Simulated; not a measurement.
The structure below was handed to an optimiser as a first guess. TiCl4, start shape: trigonal monopyramidal.

```xyz
5

Ti     0.0000     0.0000    -0.5445
Cl     0.0000     0.0000     2.1778
Cl     2.7223     0.0000    -0.5445
Cl    -1.3611     2.3575    -0.5445
Cl    -1.3611    -2.3575    -0.5445
```
Charge 0, spin multiplicity 1.

Task: Where does a relaxation with PBE/def2-TZVP, restricted as run take it?

Result: After 7 energy evaluations the energy has fallen by 126.7 kcal/mol and the intended bonds are there, in a shape that is tetrahedral. The end point (Td): minimum.

Final geometry:
Bonds (Å): Ti1–Cl2 2.182, Ti1–Cl3 2.182, Ti1–Cl4 2.182, Ti1–Cl5 2.182; angles (°): Cl2–Ti1–Cl3 109.5, Cl2–Ti1–Cl4 109.5, Cl2–Ti1–Cl5 109.5, Cl3–Ti1–Cl4 109.5, Cl3–Ti1–Cl5 109.5, Cl4–Ti1–Cl5 109.5.

Bonds are judged by distance (1.2 times the sum of covalent radii, 1.32 for bridging hydrogen, 1.5 where pieces are held stiffly; atoms across a flat four-ring of two O, N, S or halogen bridges, and doubly bridged s-block atoms, are not joined).
